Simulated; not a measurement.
All-electron atom: Hs in [Rn] 5f14 6d6.5 7s1.5 (fractional occupations, a model configuration).

Method: Dirac Kohn-Sham, PBE, spin-unpolarised, spherical densities, point nucleus; open shells fill j = l - 1/2 first; computed with a radial shooting solver on a logarithmic mesh with Libxc functionals.

Energy parts (Ry):
part                        energy
total                  -85929.8577
kinetic                120027.6034
electron-nucleus      -235645.2225
Hartree                 30997.2892
exchange-correlation    -1309.5278

Orbitals (lengths in bohr, moments of r in powers of bohr; <r^-3> diverges for s and p1/2):
\begin{tabular}{lrrrrr}
orbital & occ. & eigenvalue (Ry) & <r^4> & <r^-3> & small-component weight \\ \hline
1s1/2 & 2 & -12825.17 & 7.715e-08 & - & 1.90e-01 \\
2s1/2 & 2 & -2559.958 & 9.520e-06 & - & 4.63e-02 \\
2p1/2 & 2 & -2476.957 & 5.138e-06 & - & 4.65e-02 \\
2p3/2 & 4 & -1825.240 & 0.00001386 & 64330 & 3.59e-02 \\
3s1/2 & 2 & -677.8591 & 0.0003421 & - & 1.62e-02 \\
3p1/2 & 2 & -640.9722 & 0.0002817 & - & 1.61e-02 \\
3p3/2 & 4 & -484.6334 & 0.0005764 & 17170 & 1.30e-02 \\
3d3/2 & 4 & -431.7349 & 0.0003497 & 3103 & 1.29e-02 \\
3d5/2 & 6 & -403.9461 & 0.0004210 & 2132 & 1.22e-02 \\
4s1/2 & 2 & -189.0244 & 0.006498 & - & 6.23e-03 \\
4p1/2 & 2 & -171.8347 & 0.006379 & - & 6.11e-03 \\
4p3/2 & 4 & -127.9608 & 0.01186 & 4943 & 4.91e-03 \\
4d3/2 & 4 & -102.5304 & 0.01141 & 867.3 & 4.68e-03 \\
4d5/2 & 6 & -95.21302 & 0.01330 & 575.4 & 4.43e-03 \\
4f5/2 & 6 & -61.76277 & 0.01129 & 154.5 & 4.08e-03 \\
4f7/2 & 8 & -59.64451 & 0.01213 & 140.9 & 3.97e-03 \\
5s1/2 & 2 & -46.75699 & 0.09788 & - & 2.29e-03 \\
5p1/2 & 2 & -39.38659 & 0.1097 & - & 2.18e-03 \\
5p3/2 & 4 & -27.23311 & 0.2051 & 1360 & 1.69e-03 \\
5d3/2 & 4 & -16.87363 & 0.2855 & 211.9 & 1.46e-03 \\
5d5/2 & 6 & -15.12901 & 0.3379 & 137.5 & 1.36e-03 \\
6s1/2 & 2 & -7.60041 & 1.955 & - & 6.28e-04 \\
6p1/2 & 2 & -5.15485 & 2.832 & - & 5.30e-04 \\
5f5/2 & 6 & -3.19173 & 0.9814 & 25.00 & 9.10e-04 \\
6p3/2 & 4 & -2.91884 & 6.684 & 229.7 & 3.50e-04 \\
5f7/2 & 8 & -2.86249 & 1.104 & 22.27 & 8.71e-04 \\
7s1/2 & 1.5 & -0.54586 & 130.2 & - & 7.77e-05 \\
6d3/2 & 4 & -0.41471 & 46.95 & 17.54 & 1.60e-04 \\
6d5/2 & 2.5 & -0.28055 & 77.61 & 9.930 & 1.31e-04 \\
\end{tabular}

The highest occupied level is 6d5/2 at -3.817 eV. The density falls to 0.001 e/bohr^3 at r = 4.62 bohr.

The calculation behind this took 0.27 s on one thread (processor not recorded).
